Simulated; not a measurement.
AlBH8OSi2. The species carries charge 0 and has multiplicity 1. The bonds changed during the relaxation, so this is another structure than the one it started from.

| atom | x (Å) | y (Å) | z (Å) |
| --- | --- | --- | --- |
| B1 | 0.777 | 1.454 | 0.304 |
| O2 | 0.972 | 0.888 | -0.955 |
| Si3 | 0.396 | -0.501 | -1.634 |
| Si4 | -0.957 | -1.528 | 0.004 |
| Al5 | -0.552 | 0.242 | 1.620 |
| H6 | 1.118 | 0.622 | 1.295 |
| H7 | 1.312 | 2.493 | 0.568 |
| H8 | 1.551 | -1.354 | -2.024 |
| H9 | -0.373 | -0.150 | -2.858 |
| H10 | -2.379 | -1.657 | -0.415 |
| H11 | -0.450 | -2.863 | 0.424 |
| H12 | -0.898 | 0.709 | 3.085 |
| H13 | -0.517 | 1.645 | 0.584 |

(1) What are the harmonic wavenumbers in cm⁻¹ at PBE0-D4/def2-TZVP (finite differences of forces, unscaled)? (An estimate is asked.)

(2) Is this a minimum?

(3) Give the ideal-gas thermochemistry at 298.15 K and 1 bar (rigid rotor, harmonic oscillator; point group Cs, symmetry number 1).

(4) And at 400, 500, 600, 800 and 1000 K?

(5) Rotational constants (cm⁻¹)?

## Answers

(1) Computed: 28, 176, 246, 288, 336, 401, 405, 422, 472, 503, 563, 625, 638, 735, 736, 748, 819, 907, 941, 949, 966, 1111, 1217, 1498, 1558, 1675, 1845, 1960, 2204, 2211, 2212, 2220, 2605.

(2) Yes, all 33 modes are real.

(3) Zero-point energy 204.7 kJ/mol; H(298) − E = 228.3 kJ/mol; entropy 368.6 J/(mol·K), of which translation 168.4, rotation 117.1, vibration 83.2; G(298) − E = 118.4 kJ/mol. Modes under 100 cm⁻¹ are hindered rotations or soft bends, so the harmonic entropy is rough.

(4) 
| T (K) | H − E (kJ/mol) | S (J/mol/K) | G − E (kJ/mol) |
| --- | --- | --- | --- |
| 400 | 243.6 | 412.5 | 78.6 |
| 500 | 261.3 | 451.9 | 35.3 |
| 600 | 281.0 | 487.8 | -11.7 |
| 800 | 325.4 | 551.4 | -115.8 |
| 1000 | 374.4 | 606.0 | -231.6 |

(5) 0.0957, 0.07763, 0.04469.

Wall-clock times of runs on this molecule (13 atoms): PBE0-D4/def2-TZVP relaxation, 76 s; PBE0-D4/def2-TZVP vibrational analysis, 3.3 min. They ran on 4 threads of Arm Neoverse V2. The hosts were shared, so the times are rough. The program was a development build.
